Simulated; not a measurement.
The gradient vanishes at this geometry of [SnH2F]−.

```xyz
4

Sn     0.1168     0.2024     0.0000
H      1.7656    -0.1226     0.0000
H     -0.9890     1.4678     0.0000
F     -0.8936    -1.5477     0.0000
```
Charge -1, spin multiplicity 1.

### Question
A frequency calculation with PBE-D3(BJ)/def2-TZVPD with def2 ECPs, restricted follows. What does it show?

### Answer
First-order saddle, 1273i cm⁻¹. Modes (cm⁻¹): 1273i, 406, 477, 588, 1945, 1990. The lowest imaginary mode moves mainly H2, H3. Stepping along it and relaxing lowers the energy by 57.1 kcal/mol: the bonds are kept, in a shape that is pyramidal, angles summing to 280° (that point against this one: H–Sn 1.83 against 1.68 Å; F–Sn 2.07 against 2.02 Å; sorted bond angles differing by up to 52°), and the point group is then Cs (minimum). The finite-difference Hessian keeps the D3 coordination weights fixed.
